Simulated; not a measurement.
The numbers below are computed, except where a source is named.
U12+, configuration [Hg]. Level of theory: Dirac Kohn-Sham, BLYP, spin-unpolarised, spherical densities, finite nucleus; Fermi nuclear charge, rms radius 5.8571 fm (a radial shooting solver on a logarithmic mesh with Libxc functionals).

Normalised radial functions P(r) = r R(r) (large component), r in bohr:

```
   r/bohr * 5p3/2, o 6s1/2 (the largest magnitude, 1.25, reaches the edge; | marks zero, & curves that meet)
0.0006317                             *o
0.0009653                             * o
 0.001475                             * o
 0.002254                             *  o
 0.003444                             |* o
 0.005263                             |* o
 0.008042                             | *o
  0.01229                             |o  *
  0.01878                            o|      *
  0.02869                         o   |        *
  0.04384                         o   |      *
    0.067                           * |o
   0.1024                 *           |      o
   0.1564                       *     |o
    0.239                   o         |             *
   0.3653                             |o       *
   0.5582       *                     |             o
   0.8529  *                   o      |
    1.303     o              *        |
    1.991                   o        *|
    3.043                            o*
```

5p3/2: eigenvalue -370.70 eV, 3 radial nodes at r = 0.0624, 0.176, 0.417 bohr, <r> = 0.763 bohr, 90 % of the charge inside 1.08 bohr. 6s1/2: eigenvalue -205.46 eV, 5 radial nodes at r = 0.0154, 0.0634, 0.163, 0.358, 0.768 bohr, <r> = 1.31 bohr, 90 % of the charge inside 1.82 bohr.

Run time: the calculation behind this took 0.15 s (wall time) on one thread (processor not recorded).
